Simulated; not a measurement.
`N=[CH][AlH][CH2][SiH3]` + HCl → `[SiH3][CH2][AlH][Cl]` + `C=N`  (ligand exchange at the Al–C bond)

Isolated molecules relaxed with PBE0-D4/def2-TZVP; ΔE leaves out vibrations. CBS: MP2 limit from def2 TZ/QZ plus the TZ coupled-cluster correction, frozen cores. This one scheme is used for every species. DFT in def2-TZVPP. B3LYP here is the variant with VWN-RPA as its local correlation; programs differ in this. One conformer a species, not always the lowest.

`N=[CH][AlH][CH2][SiH3]`:

Cartesian coordinates in Å:
```
N 3.129 -1.205 0.531
C 2.241 -0.308 0.338
Al 0.537 -0.728 -0.575
C -0.871 0.576 -0.893
Si -1.991 0.839 0.579
H 2.826 -2.111 0.158
H 2.515 0.685 0.721
H 0.423 -2.254 -1.005
H -0.424 1.544 -1.145
H -1.488 0.257 -1.741
H -1.199 1.336 1.739
H -2.621 -0.449 0.985
H -3.078 1.818 0.307
```

HCl:

```xyz
2

Cl   -0.587    0.074    0.243
H     0.587   -0.074   -0.243
```

`[SiH3][CH2][AlH][Cl]`:

Z-matrix (Å, degrees):
```
Si
C 1 1.869
H 1 1.488 2 110.2
H 1 1.488 2 112.2 3 121.1
H 1 1.491 2 110.0 3 -118.7
Al 2 1.935 1 114.0 3 62.8
H 2 1.096 1 108.3 3 -175.7
H 2 1.096 1 107.9 3 -58.7
Cl 6 2.101 2 118.0 1 -83.0
H 6 1.577 2 124.7 1 96.3
```

`C=N`:

Z-matrix (Å, degrees):
```
C
N 1 1.261
H 1 1.096 2 124.9
H 1 1.092 2 118.8 3 -180.0
H 2 1.021 1 111.0 3 -0.0
```

Question: Is it downhill or uphill in electronic energy at CCSD(T)/CBS, and by how much? (Best estimate.)

Answer: The calculation gave: Downhill: ΔE = -1.88 eV.

Question: What do these levels give: PBE-D4, B3LYP-D4, ωB97X-V, ωB97M-V, B2PLYP, PBE0, HF/def2-TZVPP, CCSD/def2-TZVPP, HF/def2-QZVPP, SCS-MP2/def2-QZVPP, HF/CBS(def2), CCSD/CBS(def2)? (Best estimate.)

Answer: the program gave: PBE-D4 -1.79, B3LYP-D4 -1.87, ωB97X-V -1.89, ωB97M-V -1.88, B2PLYP -1.90, PBE0 -1.87, HF/def2-TZVPP -2.07, CCSD/def2-TZVPP -1.88, HF/def2-QZVPP -2.07, SCS-MP2/def2-QZVPP -1.92, HF/CBS(def2) -2.07, CCSD/CBS(def2) -1.91 eV.

Largest T1 diagnostic among the species: 0.012.

In def2-TZVPP, CCSD(T) changes the Hartree–Fock value by +0.22 eV (the triples alone add +0.03 eV) and MP2 changes it by +0.16 eV. From PBE to PBE0 (25 % exact exchange), in def2-TZVPP and without D4, ΔE moves by −0.07 eV.

Wall times of runs on species here (2 to 13 atoms): PBE-D4/def2-TZVPP single point (4 runs), 0.25 to 7 s each on 2 to 4 threads; B97M-V/def2-TZVPP single point (3 runs), 0.7 to 16 s each on 2 threads; wB97X-V/def2-TZVPP single point (4 runs), 0.6 to 20 s each on 2 to 4 threads; PBE0-D4/def2-TZVP vibrational analysis (3 runs), 1.5 s to 5.2 min each on 2 threads; PBE0-D4/def2-TZVP relaxation (4 runs), 0.65 s to 1.9 min each on 2 to 4 threads; CCSD(T)/def2-TZVPP single point (4 runs), 0.25 s to 6.2 min each on 2 to 4 threads. They ran on Intel Xeon Platinum 8175M or Intel Xeon Platinum 8259CL (where recorded). Some hosts were shared, so the times are rough. The program was a development build.
